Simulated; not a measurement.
# A relaxation, step by step

C₂H₉BO, closed shell, PBE0-D4/def2-TZVP. Settings:

```yaml
hamiltonian: {xc: pbe0, dispersion: d4}
relax: {f_tol: 0.005, max_steps: 200}
```

Start, a step off a saddle point along its unstable mode:

| atom | x (Å) | y (Å) | z (Å) |
| --- | --- | --- | --- |
| B1 | -0.4156 | -0.6124 | 0.7252 |
| C2 | -0.6839 | 0.9263 | 1.1431 |
| H3 | -1.3602 | -1.3440 | 0.8734 |
| H4 | 0.6776 | -1.0285 | 1.0366 |
| H5 | -0.4661 | 0.3989 | -0.4495 |
| O6 | -0.3383 | -0.3258 | -0.9386 |
| C7 | 0.9699 | -0.4321 | -1.5206 |
| H8 | -0.7485 | 0.6817 | 2.2072 |
| H9 | -1.6378 | 1.4207 | 0.8847 |
| H10 | 0.1062 | 1.6964 | 1.0531 |
| H11 | 1.6581 | 0.2277 | -0.9983 |
| H12 | 0.8906 | -0.1513 | -2.5687 |
| H13 | 1.3481 | -1.4578 | -1.4474 |

```json
{"step": "1", "energy less the last (meV)": "1104.6", "largest force component (eV/Å)": "6.317"}
{"step": "2", "energy less the last (meV)": "517.9", "largest force component (eV/Å)": "1.394"}
{"step": "3", "energy less the last (meV)": "313.1", "largest force component (eV/Å)": "1.656"}
{"step": "4", "energy less the last (meV)": "204.7", "largest force component (eV/Å)": "2.181"}
{"step": "5 (rejected trial)", "energy less the last (meV)": "269.4", "largest force component (eV/Å)": "2.448"}
{"step": "6", "energy less the last (meV)": "99.9", "largest force component (eV/Å)": "0.859"}
{"step": "7", "energy less the last (meV)": "69.5", "largest force component (eV/Å)": "0.172"}
{"step": "8 (rejected trial)", "energy less the last (meV)": "77.1", "largest force component (eV/Å)": "0.412"}
{"step": "9", "energy less the last (meV)": "59.6", "largest force component (eV/Å)": "0.074"}
{"step": "10", "energy less the last (meV)": "56.4", "largest force component (eV/Å)": "0.090"}
{"step": "11", "energy less the last (meV)": "51.6", "largest force component (eV/Å)": "0.178"}
{"step": "12", "energy less the last (meV)": "49.2", "largest force component (eV/Å)": "0.421"}
{"step": "13", "energy less the last (meV)": "34.1", "largest force component (eV/Å)": "0.244"}
{"step": "14", "energy less the last (meV)": "13.7", "largest force component (eV/Å)": "0.093"}
{"step": "15", "energy less the last (meV)": "7.0", "largest force component (eV/Å)": "0.413"}
{"step": "16", "energy less the last (meV)": "2.7", "largest force component (eV/Å)": "0.122"}
{"step": "17", "energy less the last (meV)": "1.3", "largest force component (eV/Å)": "0.070"}
{"step": "18", "energy less the last (meV)": "0.5", "largest force component (eV/Å)": "0.035"}
{"step": "19", "energy less the last (meV)": "0.2", "largest force component (eV/Å)": "0.024"}
{"step": "20", "energy less the last (meV)": "0.0", "largest force component (eV/Å)": "0.013"}
{"step": "21", "energy less the last (meV)": "0.0", "largest force component (eV/Å)": "0.010"}
{"step": "22", "energy less the last (meV)": "0.0", "largest force component (eV/Å)": "0.002"}
```

Step 9, positions (Å) and forces (eV/Å):

```csv
atom,x,y,z,Fx,Fy,Fz
B1,-0.351,-0.518,0.745,-0.035,-0.014,-0.019
C2,-0.764,0.888,1.380,-0.003,0.024,0.010
H3,-1.187,-1.389,0.786,0.015,-0.003,0.022
H4,0.771,-0.897,1.000,0.009,0.009,-0.010
H5,-0.453,0.732,-1.024,-0.007,0.027,-0.005
O6,-0.255,-0.204,-0.920,0.074,-0.001,0.023
C7,0.989,-0.513,-1.559,-0.016,0.000,0.004
H8,-0.868,0.774,2.465,0.005,-0.008,-0.028
H9,-1.733,1.265,1.029,0.000,-0.005,-0.002
H10,-0.018,1.681,1.233,-0.012,-0.019,0.003
H11,1.807,0.044,-1.097,-0.012,-0.015,-0.003
H12,0.911,-0.286,-2.623,-0.004,0.000,0.008
H13,1.152,-1.578,-1.415,-0.012,0.005,-0.002
```

Last step (22):

```csv
atom,x (Å),y (Å),z (Å)
B1,-0.1129,-0.3010,0.7570
C2,-0.9839,0.8498,1.4320
H3,-0.6301,-1.3922,0.6703
H4,1.0545,-0.3475,1.0993
H5,0.3006,1.0534,-0.8729
O6,-0.0044,0.1392,-0.8493
C7,0.8511,-0.6891,-1.6434
H8,-1.0875,0.6324,2.5002
H9,-1.9982,0.9236,1.0264
H10,-0.5260,1.8466,1.3763
H11,1.8586,-0.7046,-1.2247
H12,0.8534,-0.3229,-2.6702
H13,0.4247,-1.6879,-1.6007
```

The run took about 27 s on 4 CPU threads of an Intel Xeon 6975P-C (shared host).
